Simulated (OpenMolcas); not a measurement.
# Ti2+: moving the ligands

Ti2+ with 3 ligands (hydrogen cyanide (N-bound)) in trigonal planar coordination (D3h) at 2.04 Å. Ligand basis ANO-RCC-VDZP.

```json
{
 "Program": "OpenMolcas",
 "Method": "SS-CASPT2, IPEA 0.25 Eh, imaginary shift 0.1 Eh (closed shells correlated: 3s 3p and the ligand valence shells)",
 "Basis": "ANO-RCC-VTZP [6s5p3d2f1g]",
 "Scalar Hamiltonian": "DKH2, point nucleus",
 "Active space": "2 electrons in 5 orbitals (3d)",
 "State averaging": "2S+1 = 3 even, 10 roots; 2S+1 = 1 even, 15 roots",
 "Spin-orbit coupling": "state interaction with AMFI integrals over the reference wave functions"
}
```

Runs around this geometry, states (labels of D3, the rotations of D3h). Energies in cm-1 above the lowest state or level, χT in cm3 K/mol.

```
R (Å)  Ground state  First state of that spin  First gap with spin-orbit (degeneracies)  χT at 300 K  First state of another spin
  1.9      2S+1 = 3                   3E 1580                                 10 (1, 2)        1.068                      1E 5510
 2.04           3A2                   3E 1290                                 14 (1, 2)        1.090                      1E 6570
 2.13           3A2                   3E 1210                                 16 (1, 2)        1.100                      1E 6980
```

Roots that are degenerate in the reference are averaged as groups; the widest CASPT2 spread within a group is 250 cm-1 (the 2-fold group of multiplicity 3 near 7600 cm-1 above the lowest state of its run, R = 1.9). Shifts and gaps below about the spread of the groups concerned are not significant. Over all roots computed the reference weight is 0.68 to 0.71 in R = 1.9, 0.68 to 0.72 in R = 2.04, 0.69 to 0.72 in R = 2.13; a low but even weight reflects the number of correlated electrons. Ligand-to-metal charge-transfer states are missing. With no ligand orbital active B as a rule stays too high, so bands that hang on it stand too high and its fall with covalency is understated. No π* orbital is active, which lowers the field, and the bond length is a model value, so 10Dq can be off either way by tens of per cent, and charge-transfer states below the high d-d states are missing. The least metal-like active orbital is 76 % on the metal (Löwdin) and no ligand orbital is active, so the numbers are rough (holds for R = 1.9). The least metal-like active orbital is 85 % on the metal (Löwdin) and no ligand orbital is active, so the numbers are rough (holds for R = 2.04). No measured value stands beside these numbers; the geometry was imposed, not optimised, and the real ion may take another.

A state without a sure symmetry label is named by its multiplicity alone.

Cost: 3 timed runs behind this (inputs of 10 atoms) took 3.8 to 4.7 min of wall time each, on one thread of Arm Neoverse V1 or Arm Neoverse V2. Launch command: `OMP_NUM_THREADS=1 MOLCAS_MEM=2457 MOLCAS_PROJECT=a pymolcas a.inp > a.log`. The hosts were shared with other jobs, which can slow a run.
